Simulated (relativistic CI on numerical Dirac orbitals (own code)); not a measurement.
# One change at a time: Ds CIX

Base calculation: Dirac-Coulomb-Breit CI, KLI orbitals optimised for each configuration, QED by a radiative potential, unscaled Slater integrals.

Configurations in the expansion: 1s2, 1s 2s, 1s 2p, 1s 3s, 1s 3p, 1s 3d, 1s 4s, 1s 4p, 1s 4d, 1s 4f, 1s 5s, 1s 5p, 1s 5d, 1s 5f, 1s 5g, 1s 6s, 1s 6p, 1s 6d, 2s2. Levels of other configurations are missing.

Variants: (1) P86 correlation estimate; (2) QED terms removed; (3) one mean potential for all configurations. Shifts of the energy above 1s2 1S_0, in eV, for the lowest level and the first level of each name with at least 55 % of one term (blank where a level changes its place among those of its configuration and J or its character, or is not in the variant):

| Level | Base | Δ(1) | Δ(2) | Δ(3) |
| --- | --- | --- | --- | --- |
| 1s2 1S_0 | 0 | 0 | 0 | 0 |
| 1s 2s 3S_1 | 147889 | +2 | +384 | -4 |
| 1s 2p 3P°_1 | 147940 | +2 | +452 | -5 |
| 1s 2p 3P°_0 | 148203 | +2 | +452 | -5 |
| 1s 2s 1S_0 | 148339 | +2 | +384 | -1 |
| 1s 2p 3P°_2 | 158969 | +2 | +462 | -4 |
| 1s 2p 1P°_1 | 159044 | +2 | +462 | -4 |
| 1s 3s 3S_1 | 178839 | +3 | +458 | -4 |
| 1s 3p 3P°_1 | 178842 | +3 | +479 | -5 |
| 1s 3p 3P°_0 | 178907 | +3 | +479 | -5 |
| 1s 3s 1S_0 | 178956 | +3 | +458 | -4 |
| 1s 3p 3P°_2 | 182131 | +3 | +480 | -4 |
| 1s 3d 3D_2 | 182134 | +3 | +487 | -4 |
| 1s 3d 3D_1 | 182148 | +3 | +487 | -4 |
| 1s 3p 1P°_1 | 182156 | +3 | +480 | -4 |
| 1s 3d 3D_3 | 182847 | +3 | +486 | -4 |
| 1s 3d 1D_2 | 182854 | +3 | +486 | -4 |
| 1s 4s 3S_1 | 189127 | +3 | +476 | -4 |
| 1s 4p 3P°_1 | 189127 | +4 | +484 | -5 |
| 1s 4p 3P°_0 | 189151 | +4 | +484 | -5 |
| 1s 4s 1S_0 | 189173 | +3 | +475 | -4 |
| 1s 4p 3P°_2 | 190484 | +4 | +484 | -4 |

At this charge energies of transitions that change n are usually good to better than 1 %, and those within a shell (Δn = 0) to a few per cent.

Ionisation energy from the two ground configurations alone: base 201134 eV; QED terms removed 201623 eV. The NIST ASD value (theoretical) is 201112 eV.

LS names give the leading component of a level, which can be under half, so a name can repeat, a term be missing and a line seem to break the LS rules.

Timing: 4 timed runs behind this needed 0.41 to 3.4 s of wall time each, on one thread (processor not recorded).
